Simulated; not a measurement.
Consider the cleavage of the Zn–Si bond: `[NH2][Zn][SiH2]F` + `OCF` → `[NH2][Zn][O]CF` + `F[SiH3]`.

Computed with an electronic-structure code on PBE0-D4/def2-TZVP structures; ΔE is electronic, products minus reactants. CCSD(T)/CBS adds triple-zeta CCSD(T) − MP2 to the extrapolated MP2 energy (def2 sets, frozen cores). This one scheme is used for every species. Functionals use def2-TZVPP. HSE06 is defined as in plane-wave codes. Scalar relativity is left out up to krypton. Each species was taken in one conformer, which may not be the lowest.

| level | ΔE (kJ/mol) |
| --- | --- |
| revPBE-D4 | -17.1 |
| BLYP-D4 | -26.7 |
| r2SCAN0-D4 | -31.1 |
| BHLYP-D4 | -36.0 |
| HSE06 | -18.5 |
| MP2/def2-SVP | -57.2 |
| MP2/def2-TZVPP | -46.0 |
| CCSD(T)/def2-TZVPP | -42.5 |

(1) What does CCSD(T)/CBS give? (Best estimate.)

Largest T1 diagnostic among the species: 0.015.

Results:

(1) The program gave: -39.2 kJ/mol. The listed levels differ from it by 22.1, 12.5, 8.1, 3.2, 20.7, -18.0, -6.8, -3.3 kJ/mol.

In def2-TZVPP, CCSD(T) changes the Hartree–Fock value by +7.1 kJ/mol (the triples alone add +0.1 kJ/mol) and MP2 by +3.7 kJ/mol. At CCSD(T), def2-SVP lies −13.2 kJ/mol from the extrapolated value and def2-TZVPP −3.3 kJ/mol. From PBE to PBE0 (25 % exact exchange), in def2-TZVPP and without D4, ΔE moves by −4.9 kJ/mol.

CCSD(T)/CBS has its own doubt, a few kJ/mol, so smaller differences from it don't rank the levels.

Wall times of runs on species here (5 to 9 atoms): CCSD(T)/def2-SVP single point (2 runs), 0.25 to 0.6 s each on 2 threads; PBE0-D4/def2-TZVP vibrational analysis (4 runs), 7.5 to 82 s each on 2 to 4 threads, plus one NVIDIA H100 GPU for one of the runs. They ran on AMD EPYC 7R13 or Arm Neoverse V2 (where recorded). Some hosts and some GPUs were shared, so the times are rough. The program was a development build.
